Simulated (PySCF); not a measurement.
# How methods differ on the ionisation energy of Hs⁶⁴⁺

Hs⁶⁴⁺ [Kr] 4d8 (3F) → Hs⁶⁵⁺ [Kr] 4d7 (4F), as a difference of total energies. Calculation: PySCF 2.14, in an even-tempered Gaussian basis (17 s from 11 bohr⁻², ratio 2.5; 14 p from 14 bohr⁻², ratio 2.5; 8 d from 14 bohr⁻², ratio 2.5; 4 f from 64 bohr⁻², ratio 2.7; 3 g from 95 bohr⁻², ratio 2.7); the spin-free X2C one-electron Hamiltonian (Gaussian nucleus). Correlated levels: outer shells: [Ar] 3d10 frozen; virtual orbitals above 40 to 60 times the deepest correlated orbital energy dropped. The calculations carry no spin-orbit coupling.

```csv
method,ionisation energy (eV)
UHF,4568.0
MP2 (outer shells),4568.5
SCS-MP2 (outer shells),4568.5
CCSD (outer shells),4568.4
CCSD(T) (outer shells),4568.4
```

Spin-orbit coupling is strong in these open shells (close to jj coupling). The scalar numbers leave it out and a first-order estimate fails, so it can dominate the gap to the real levels.

Breit and QED terms and the two-electron picture change are absent.

For comparison: 4516 ± 24 eV (theoretical estimate listed by NIST; NIST Atomic Spectra Database, ionization energies).
